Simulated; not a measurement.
Born–Oppenheimer molecular dynamics of Ge$_{2}$H$_{8}$O (11 atoms, charge 0, multiplicity 1). It starts at the highest image of a converged band. Of that band: Neighbouring images differ by up to 1.5 eV, so the band resolves the path poorly. A vibrational analysis at the climbing image gives one clearly imaginary mode, 1146i cm⁻¹: a first-order saddle point.

These are results of RKS PBE-D4/def2-SVP, not measurements.

- ensemble: NVE (velocity Verlet)
- time step: 0.5 fs
- steps asked: 200
- starting velocities drawn for: 300 K
- seed: 3050

Frames 0.5 fs apart, positions in Å, forces in eV/Å.

Velocities at 90 fs (Å/ps):

```
Ge -2.70 -0.56 1.17
O 7.32 -6.64 -14.98
H 12.21 5.35 24.42
Ge -0.97 0.83 1.29
H 22.57 -8.12 10.73
H 34.53 -1.65 -3.86
H -16.29 -23.15 12.17
H 5.63 -24.87 9.57
H 20.15 -20.80 -4.16
H 33.52 65.05 6.04
H 36.14 94.59 5.90
```

```xyz
11
Properties=species:S:1:pos:R:3:forces:R:3 time_fs=90 energy_less_start_eV=-1.055 T=1208
Ge 0.077 -0.173 0.068 -1.10 0.01 -1.22
O 0.112 0.190 1.787 1.03 0.33 1.23
H -0.682 0.133 2.339 -0.27 -0.12 -0.31
Ge 2.391 -0.138 -0.871 -0.27 0.90 0.11
H 2.797 -1.360 -1.747 -0.10 0.02 0.27
H 2.738 1.169 -1.690 -0.29 -0.36 0.08
H 3.192 0.081 0.433 0.28 -0.34 0.05
H -1.054 0.826 -0.500 0.66 -0.31 -0.13
H -0.531 -1.600 -0.118 0.06 -0.14 -0.09
H 3.041 7.708 1.573 0.24 -1.62 -0.62
H 3.157 6.938 1.280 -0.24 1.62 0.62
11
Properties=species:S:1:pos:R:3:forces:R:3 time_fs=90.5 energy_less_start_eV=-1.073 T=1222
Ge 0.076 -0.173 0.068 -1.03 -0.20 -1.39
O 0.116 0.187 1.780 0.69 0.36 1.72
H -0.676 0.135 2.351 0.10 -0.09 -0.59
Ge 2.391 -0.138 -0.871 -0.22 0.87 0.05
H 2.808 -1.364 -1.741 -0.14 0.06 0.29
H 2.755 1.167 -1.691 -0.31 -0.39 0.12
H 3.184 0.069 0.439 0.29 -0.32 0.06
H -1.050 0.813 -0.495 0.55 -0.22 -0.19
H -0.521 -1.611 -0.120 0.08 -0.06 -0.07
H 3.058 7.738 1.575 0.19 -1.23 -0.48
H 3.174 6.987 1.284 -0.19 1.23 0.48
11
Properties=species:S:1:pos:R:3:forces:R:3 time_fs=91 energy_less_start_eV=-1.082 T=1229
Ge 0.074 -0.173 0.069 -0.94 -0.43 -1.56
O 0.119 0.183 1.773 0.40 0.39 2.18
H -0.670 0.138 2.362 0.40 -0.08 -0.84
Ge 2.390 -0.138 -0.870 -0.18 0.84 0.01
H 2.819 -1.368 -1.734 -0.17 0.09 0.31
H 2.771 1.165 -1.693 -0.33 -0.41 0.15
H 3.177 0.056 0.445 0.30 -0.29 0.07
H -1.046 0.800 -0.491 0.42 -0.11 -0.25
H -0.510 -1.621 -0.123 0.10 0.01 -0.06
H 3.076 7.766 1.576 0.10 -0.63 -0.25
H 3.192 7.039 1.289 -0.10 0.63 0.25
11
Properties=species:S:1:pos:R:3:forces:R:3 time_fs=91.5 energy_less_start_eV=-1.070 T=1219
Ge 0.073 -0.174 0.069 -0.82 -0.68 -1.73
O 0.123 0.180 1.766 0.18 0.43 2.58
H -0.663 0.140 2.370 0.63 -0.07 -1.03
Ge 2.390 -0.137 -0.869 -0.14 0.79 -0.01
H 2.829 -1.372 -1.727 -0.20 0.12 0.31
H 2.787 1.162 -1.694 -0.34 -0.42 0.17
H 3.170 0.043 0.452 0.30 -0.27 0.07
H -1.040 0.786 -0.488 0.28 0.01 -0.32
H -0.500 -1.632 -0.125 0.12 0.09 -0.05
H 3.094 7.792 1.577 -0.03 0.18 0.07
H 3.209 7.093 1.294 0.03 -0.18 -0.07
11
Properties=species:S:1:pos:R:3:forces:R:3 time_fs=92 energy_less_start_eV=-1.032 T=1187
Ge 0.071 -0.174 0.070 -0.68 -0.92 -1.88
O 0.127 0.177 1.760 0.07 0.48 2.91
H -0.655 0.141 2.376 0.75 -0.07 -1.14
Ge 2.389 -0.137 -0.869 -0.09 0.75 -0.01
H 2.839 -1.375 -1.720 -0.23 0.14 0.32
H 2.801 1.158 -1.695 -0.35 -0.42 0.19
H 3.164 0.029 0.459 0.29 -0.25 0.06
H -1.033 0.772 -0.485 0.12 0.14 -0.39
H -0.489 -1.643 -0.128 0.13 0.16 -0.04
H 3.111 7.819 1.578 -0.19 1.09 0.45
H 3.226 7.146 1.300 0.19 -1.09 -0.45
11
Properties=species:S:1:pos:R:3:forces:R:3 time_fs=92.5 energy_less_start_eV=-0.981 T=1144
Ge 0.070 -0.174 0.070 -0.53 -1.16 -2.03
O 0.131 0.174 1.754 0.05 0.53 3.13
H -0.645 0.143 2.379 0.77 -0.08 -1.17
Ge 2.389 -0.136 -0.868 -0.05 0.70 0.01
H 2.848 -1.378 -1.711 -0.25 0.15 0.31
H 2.815 1.153 -1.695 -0.36 -0.41 0.20
H 3.159 0.014 0.465 0.28 -0.22 0.04
H -1.026 0.759 -0.483 -0.04 0.27 -0.47
H -0.478 -1.653 -0.131 0.14 0.22 -0.02
H 3.129 7.848 1.579 -0.34 1.90 0.81
H 3.244 7.197 1.304 0.34 -1.90 -0.81
11
Properties=species:S:1:pos:R:3:forces:R:3 time_fs=93 energy_less_start_eV=-0.941 T=1111
Ge 0.069 -0.175 0.070 -0.37 -1.39 -2.16
O 0.135 0.171 1.748 0.14 0.57 3.25
H -0.633 0.145 2.380 0.68 -0.08 -1.11
Ge 2.388 -0.135 -0.867 -0.02 0.64 0.05
H 2.857 -1.381 -1.702 -0.27 0.16 0.29
H 2.828 1.147 -1.695 -0.36 -0.38 0.20
H 3.155 -0.001 0.472 0.26 -0.20 0.02
H -1.019 0.747 -0.482 -0.21 0.40 -0.54
H -0.466 -1.662 -0.133 0.14 0.28 -0.01
H 3.145 7.881 1.583 -0.43 2.35 1.02
H 3.262 7.243 1.306 0.43 -2.35 -1.02
11
Properties=species:S:1:pos:R:3:forces:R:3 time_fs=93.5 energy_less_start_eV=-0.933 T=1104
Ge 0.067 -0.175 0.070 -0.20 -1.60 -2.28
O 0.139 0.168 1.743 0.32 0.62 3.27
H -0.619 0.146 2.377 0.49 -0.09 -0.95
Ge 2.388 -0.135 -0.867 0.01 0.58 0.11
H 2.865 -1.383 -1.691 -0.29 0.15 0.27
H 2.840 1.139 -1.694 -0.35 -0.34 0.20
H 3.151 -0.017 0.479 0.24 -0.17 -0.01
H -1.013 0.735 -0.483 -0.36 0.52 -0.61
H -0.455 -1.671 -0.136 0.14 0.34 0.01
H 3.160 7.921 1.589 -0.42 2.24 1.00
H 3.281 7.284 1.306 0.42 -2.24 -1.00
11
Properties=species:S:1:pos:R:3:forces:R:3 time_fs=94 energy_less_start_eV=-0.951 T=1118
Ge 0.066 -0.176 0.071 -0.04 -1.78 -2.39
O 0.143 0.166 1.738 0.60 0.66 3.17
H -0.604 0.147 2.373 0.20 -0.10 -0.70
Ge 2.387 -0.134 -0.866 0.04 0.51 0.18
H 2.873 -1.385 -1.681 -0.31 0.14 0.25
H 2.851 1.132 -1.693 -0.34 -0.29 0.19
H 3.148 -0.033 0.486 0.21 -0.14 -0.05
H -1.008 0.725 -0.485 -0.50 0.63 -0.66
H -0.442 -1.679 -0.139 0.14 0.38 0.02
H 3.175 7.965 1.598 -0.32 1.63 0.74
H 3.302 7.319 1.303 0.32 -1.63 -0.74
11
Properties=species:S:1:pos:R:3:forces:R:3 time_fs=94.5 energy_less_start_eV=-0.969 T=1132
Ge 0.064 -0.176 0.071 0.10 -1.93 -2.50
O 0.147 0.163 1.734 0.94 0.69 2.98
H -0.589 0.148 2.367 -0.16 -0.10 -0.38
Ge 2.387 -0.134 -0.865 0.06 0.44 0.28
H 2.880 -1.387 -1.669 -0.32 0.12 0.21
H 2.861 1.123 -1.692 -0.32 -0.23 0.17
H 3.146 -0.050 0.493 0.18 -0.12 -0.09
H -1.004 0.716 -0.488 -0.61 0.71 -0.70
H -0.430 -1.687 -0.141 0.13 0.41 0.03
H 3.188 8.014 1.608 -0.15 0.76 0.35
H 3.323 7.350 1.299 0.15 -0.76 -0.35
11
Properties=species:S:1:pos:R:3:forces:R:3 time_fs=95 energy_less_start_eV=-0.964 T=1127
Ge 0.062 -0.177 0.071 0.22 -2.03 -2.61
O 0.151 0.160 1.731 1.33 0.72 2.73
H -0.574 0.149 2.360 -0.57 -0.10 -0.01
Ge 2.386 -0.133 -0.865 0.07 0.37 0.38
H 2.885 -1.388 -1.657 -0.33 0.09 0.18
H 2.871 1.114 -1.690 -0.30 -0.16 0.14
H 3.144 -0.066 0.499 0.15 -0.08 -0.13
H -1.001 0.709 -0.494 -0.69 0.76 -0.72
H -0.417 -1.693 -0.144 0.11 0.44 0.05
H 3.202 8.065 1.619 0.02 -0.11 -0.05
H 3.345 7.379 1.294 -0.02 0.11 0.05
11
Properties=species:S:1:pos:R:3:forces:R:3 time_fs=95.5 energy_less_start_eV=-0.934 T=1103
Ge 0.061 -0.178 0.070 0.30 -2.08 -2.73
O 0.156 0.158 1.728 1.70 0.74 2.47
H -0.560 0.149 2.353 -0.96 -0.10 0.35
Ge 2.386 -0.132 -0.864 0.08 0.30 0.50
H 2.891 -1.389 -1.645 -0.33 0.05 0.13
H 2.880 1.104 -1.688 -0.28 -0.08 0.11
H 3.142 -0.083 0.505 0.12 -0.05 -0.17
H -1.000 0.703 -0.501 -0.73 0.78 -0.71
H -0.404 -1.698 -0.147 0.09 0.45 0.06
H 3.215 8.115 1.630 0.18 -0.82 -0.40
H 3.366 7.409 1.289 -0.18 0.82 0.40
```

Of the whole run (100 fs, mean temperature of the second half 1118 K): The conserved energy stayed within 0.24 meV per atom of its start (net change -0.034 meV per atom), so the integration is sound. The kinetic energy rose, since the run started high on the potential surface and went downhill. It ends in pieces (Ge2H6O + H2), so much of that is their flight and rotation, not heat. A run of 0.1 ps of so small a system gives no equilibrium averages. The orbitals stay closed-shell, which can raise the energy where a bond breaks towards radicals; this wasn't checked here.

The run took 3.9 min on 4 threads of Arm Neoverse V1, with other jobs on the host, peak memory 0.18 GiB.
